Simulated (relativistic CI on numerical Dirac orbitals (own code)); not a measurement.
**Electric-dipole transitions in No82+**

These numbers are calculated, not measured: Dirac-Coulomb-Breit CI, orbitals from a KLI potential per configuration, a model potential for QED, unscaled Slater integrals (own radial code, finite nucleus).

Configurations in the expansion (outside the closed core [Ne]): 3s2 3p6 3d2, 3s2 3p5 3d3, 3s 3p6 3d3, 3s2 3p6 3d 4s, 3s2 3p6 3d 4p, 3s2 3p6 3d 4d, 3s2 3p5 3d2 4s, 3s2 3p6 3d 4f, 3s2 3p5 3d2 4p, 3s2 3p6 4s2, 3s2 3p5 3d2 4d, 3s2 3p6 4s 4p, 3s 3p6 3d2 4s, 3s2 3p6 3d 5s, 3s2 3p6 3d 5p, 3s2 3p6 4p 4d, 3s 3p6 3d2 4p, 3s2 3p6 3d 5d, 3s2 3p6 3d 5f, 3s2 3p6 3d 5g, 3s2 3p6 3d 6p, 3s2 3p6 3d 6f, 3p6 3d4, 3p5 3d5, 3p5 3d4 4s, 3s2 3p6 4s 4d, 3s2 3p5 4s2 4d, 3s2 3p6 4p2, 3s2 3p5 4s 4p2, 3p6 3d3 4s, 3p5 3d3 4s2, 3s 3p6 3d 4s2, 3s 3p6 4s2 4p, 3s 3p6 4s2 4d. Double excitations out of closed p, d and f shells are left out; levels of such configurations are missing from the list, as are those of other unlisted configurations, and high levels can miss mixing partners. These lack a partner that the ground configuration has and come out too high: 3s2 3p5 3d2 4p, 3s2 3p5 3d2 4d.

```
λ vac (nm)                   Lower                       Upper   A (s⁻¹)  log gf  S velocity/length
   0.21243    3s2 3p6 3d2 3F_2 [1]  3s2 3p5 3d2 4d 3D°_1 [390]  4.67e+14   -0.02               0.97
   0.21244    3s2 3p6 3d2 3F_2 [1]  3s2 3p5 3d2 4d 3F°_2 [389]  7.39e+14    0.40               0.97
   0.21244    3s2 3p6 3d2 3F_2 [1]  3s2 3p5 3d2 4d 3G°_3 [388]  4.52e+14    0.33               0.97
   0.21257    3s2 3p6 3d2 3F_2 [1]  3s2 3p5 3d2 4d 3G°_3 [383]  2.60e+14    0.09               0.97
   0.22139    3s2 3p6 3d2 3F_2 [1]   3s2 3p6 3d 4f 3G°_3 [322]  1.28e+15    0.82               0.96
   0.22191    3s2 3p6 3d2 3F_2 [1]   3s2 3p6 3d 4f 3F°_2 [317]  5.60e+14    0.32               0.96
   0.22252    3s2 3p6 3d2 3P_0 [2]   3s2 3p6 3d 4f 3D°_1 [324]  7.96e+14    0.25               0.96
   0.23353    3s2 3p6 3d2 3F_3 [3]   3s2 3p6 3d 4f 3G°_4 [325]  6.93e+14    0.71               0.96
   0.23398    3s2 3p6 3d2 3P_2 [4]   3s2 3p6 3d 4f 3F°_3 [327]  6.27e+14    0.56               0.96
   0.23404    3s2 3p6 3d2 1G_4 [5]   3s2 3p6 3d 4f 3H°_5 [328]  7.01e+14    0.80               0.96
   0.23406    3s2 3p6 3d2 3P_1 [6]   3s2 3p6 3d 4f 3P°_2 [330]  6.44e+14    0.42               0.96
   0.26256    3s2 3p6 3d2 1G_4 [5]  3s2 3p5 3d2 4s 1G°_4 [208]  1.32e+14    0.09               0.98
   0.26336    3s2 3p6 3d2 3F_2 [1]  3s2 3p5 3d2 4s 3G°_3 [171]  1.66e+14    0.08               0.98
   0.26362    3s2 3p6 3d2 3F_3 [3]  3s2 3p5 3d2 4s 3G°_4 [190]  1.32e+14    0.09               0.98
   0.26406    3s2 3p6 3d2 1G_4 [5]  3s2 3p5 3d2 4s 1H°_5 [198]  1.24e+14    0.15               0.98
   0.55953    3s2 3p6 3d2 3F_2 [1]      3s2 3p5 3d3 3D°_1 [83]  7.97e+13    0.05               0.90
   0.56295    3s2 3p6 3d2 3F_3 [3]      3s2 3p5 3d3 3F°_3 [92]  3.16e+13    0.02               0.90
   0.56355    3s2 3p6 3d2 1G_4 [5]      3s2 3p5 3d3 1F°_3 [97]  6.15e+13    0.31               0.90
   0.56551    3s2 3p6 3d2 3F_3 [3]      3s2 3p5 3d3 3D°_2 [91]  6.01e+13    0.16               0.90
   0.56663    3s2 3p6 3d2 1G_4 [5]      3s2 3p5 3d3 1G°_4 [94]  7.09e+13    0.49               0.90
   0.56705    3s2 3p6 3d2 3P_2 [4]      3s2 3p5 3d3 3F°_3 [92]  3.51e+13    0.07               0.90
   0.56874   3s2 3p6 3d2 3F_4 [11]     3s2 3p5 3d3 3G°_5 [113]  5.37e+13    0.46               0.90
   0.56880   3s2 3p6 3d2 3F_4 [11]     3s2 3p5 3d3 3F°_4 [112]  5.41e+13    0.37               0.90
   0.57455    3s2 3p6 3d2 3F_2 [1]      3s2 3p5 3d3 3F°_2 [82]  4.45e+13    0.04               0.90
   0.58834  3s2 3p5 3d3 3H°_6 [17]       3s 3p6 3d3 3G_5 [116]  5.91e+13    0.53               0.96
   0.59044   3s2 3p5 3d3 3F°_3 [9]        3s 3p6 3d3 3D_2 [93]  6.90e+13    0.26               0.96
    1.4881    3s2 3p6 3d2 1G_4 [5]      3s2 3p5 3d3 1F°_3 [67]  5.86e+12    0.13               0.77
    1.5032    3s2 3p6 3d2 3F_2 [1]      3s2 3p5 3d3 3F°_2 [33]  4.95e+12   -0.08               0.78
    1.5083    3s2 3p6 3d2 1G_4 [5]      3s2 3p5 3d3 1G°_4 [65]  6.01e+12    0.27               0.78
    1.5103    3s2 3p6 3d2 3F_2 [1]      3s2 3p5 3d3 3G°_3 [31]  4.92e+12    0.07               0.78
```

Terms are leading LS components. Brackets give the number of a level in order of energy, since labels repeat. The list gives strong lines, with weight on those to low levels, among the lowest 400 of 2019 levels, so that lines to higher ones, which can be the strongest, are missing. Levels whose partners in the same complex of configurations lie outside the list can be far off, and so can their lines. Rates are taken at the computed energies, electric ones in the length gauge. A velocity-to-length ratio far from 1 marks an uncertain rate.

At this charge energies of transitions that change n are usually good to better than 1 %, and those within a shell (Δn = 0) to a few per cent.

LS names give the leading component of a level, which can be under half, so a name can repeat, a term be missing and a line seem to break the LS rules.

Cost: the run behind this took 7.3 s (wall time) on one thread of AMD EPYC 7R43 (Zen 3). The host was shared, so the time is rough.
